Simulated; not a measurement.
Compare A (`[NH2][Ga]1[CH2]C[SiH2]1`) with its isomer B (`[SiH3][CH2][Ga]1[CH2][NH]1`).

Gas-phase electronic energies from the program, PBE0-D4/def2-TZVP geometries. CCSD(T)/CBS adds triple-zeta CCSD(T) − MP2 to the extrapolated MP2 energy (def2 sets, frozen cores). DFT in def2-TZVPP. B3LYP here is the variant with VWN-RPA as its local correlation; programs differ in this. For Ga outer-core shells are correlated without core-valence functions, which leaves a few kJ/mol of doubt a bond. Scalar relativity is left out up to krypton. One conformer a species, not always the lowest.

Q: Which isomer does CCSD(T)/CBS put lower? Give the gap. (Estimate.)

A: The calculation gave: A, by 37.9 kcal/mol.

Q: Give E(B) − E(A) in kcal/mol with B2PLYP, B3LYP, PBE0-D4, MP2/def2-TZVPP, CCSD/def2-TZVPP, ωB97M-V, HF/def2-TZVPP. (Best estimate.)

A: The calculation gave: B2PLYP 37.6, B3LYP 37.5, PBE0-D4 40.7, MP2/def2-TZVPP 38.0, CCSD/def2-TZVPP 38.6, ωB97M-V 39.2, HF/def2-TZVPP 38.9. None reverses the order clearly.

Largest T1 diagnostic: 0.015.

The D4 term adds +0.8 kcal/mol with B3LYP and +0.4 kcal/mol with PBE0; it sums over pairs of atoms, weighted by their polarisabilities, and B3LYP, whose exchange is more repulsive, gets the larger term. In def2-TZVPP, CCSD(T) changes the Hartree–Fock value by −0.8 kcal/mol (the triples alone add −0.5 kcal/mol) and MP2 changes it by −0.9 kcal/mol.

Wall-clock times of runs on species here (13 atoms): PBE0-D4/def2-TZVPP single point (2 runs), 1.5 to 3.9 s each; wB97M-V/def2-TZVPP single point (2 runs), 2.6 to 4.3 s each; CCSD(T)/def2-TZVPP single point (2 runs), 3.7 to 4.9 s each; PBE0-D4/def2-TZVP relaxation (2 runs), 20 to 70 s each. They ran on one NVIDIA H100 GPU, with 2 threads of AMD EPYC 7R13. The hosts and some GPUs were shared, so the times are rough. The program was a development build.
